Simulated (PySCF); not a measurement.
B(H)2(Cl)(OH2) (BClH4O), SMILES BCl.O (of its parts, which are bonded in the computed structure), neutral, multiplicity 1. The structure is a stationary point at B3LYP-D3(BJ)/def2-TZVP.

TDA-PBE0/def2-SVPD run with PySCF puts the lowest singlet excitations at 5.82, 6.73, 7.69, 7.78, 7.83, 8.08 eV.

Task: What are the lowest excitation roots from PySCF with ADC(2)/aug-cc-pVDZ? (An estimate is asked for; the answer gives what the named calculation found.)

Result: 6.44, 7.03, 7.72, 7.74, 8.13, 8.31 eV. S1 differs by 0.62 eV (second minus first; roots are paired by order, and the bases may differ).
